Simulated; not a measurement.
# What each rung costs, and what it gives

Saddle point of CH3BClF, closed shell (CH₃BClF ([CH3][B]([F])[Cl]) → CH₂BF ([CH2][B][F]) + HCl; bonds formed: Cl2–H4; bonds broken: B1–Cl2, C3–H4), PBE0-D4/def2-TZVP structure:

B1  (-0.623, -0.487, 0.100)
Cl2  (0.627, -0.693, -1.907)
C3  (-0.012, 0.674, 0.614)
H4  (0.994, -0.250, -0.650)
F5  (-1.259, -1.605, 0.159)
H6  (-0.075, 0.871, 1.681)
H7  (0.348, 1.490, 0.003)
(Å)

Barriers are electronic and count from the start structure reached by relaxing down the imaginary mode.

Basis: as named in each row; cores frozen in the correlated methods. B3LYP uses VWN-RPA correlation. Extrapolation: Hartree–Fock as exp(−7.88 √X), correlation as X^−2.97.

Times are rough, for one single point on 2 threads of a shared host (Arm Neoverse V1).

The estimate by CCSD(T) at an estimated basis limit (MP2 extrapolated from triple and quadruple zeta, plus CCSD(T) − MP2 in triple zeta) is 83.69 kcal/mol.

| method | basis | time (s) | barrier (kcal/mol) | method less estimate |
| --- | --- | --- | --- | --- |
| SPW92 | def2-TZVPP | 1 | 74.56 | -9.13 |
| PBE-D4 | def2-TZVPP | 2 | 75.86 | -7.82 |
| BLYP-D4 | def2-TZVPP | 2 | 75.44 | -8.24 |
| BHLYP-D4 | def2-TZVPP | 2 | 86.98 | 3.29 |
| PBE0-D4 | def2-TZVPP | 2 | 81.68 | -2.00 |
| B3LYP-D4 | def2-TZVPP | 2 | 80.43 | -3.25 |
| CAM-B3LYP-D4 | def2-TZVPP | 3 | 83.72 | 0.03 |
| r2SCAN-D4 | def2-TZVPP | 3 | 80.11 | -3.57 |
| RPA on PBE | def2-TZVPP | 4 | 83.14 | -0.54 |
| r2SCAN0-D4 | def2-TZVPP | 4 | 83.92 | 0.23 |
| B2PLYP | def2-TZVPP | 4 | 82.82 | -0.87 |
| PBE-QIDH | def2-TZVPP | 4 | 85.82 | 2.14 |
| wB97X-V | def2-TZVPP | 7 | 85.71 | 2.03 |
| wB97M-V | def2-TZVPP | 8 | 82.56 | -1.12 |
| B97M-V | def2-TZVPP | 8 | 82.58 | -1.11 |
| MP2 | def2-QZVPP | 14 | 83.87 | 0.18 |
| CCSD(T) | def2-TZVPP | 42 | 84.16 | 0.48 |

All methods are single points on the PBE0-D4 structures.

No T1 diagnostic of these runs exceeds 0.013.

Labels in which every atom is bracketed show which atoms are joined, not bond orders.
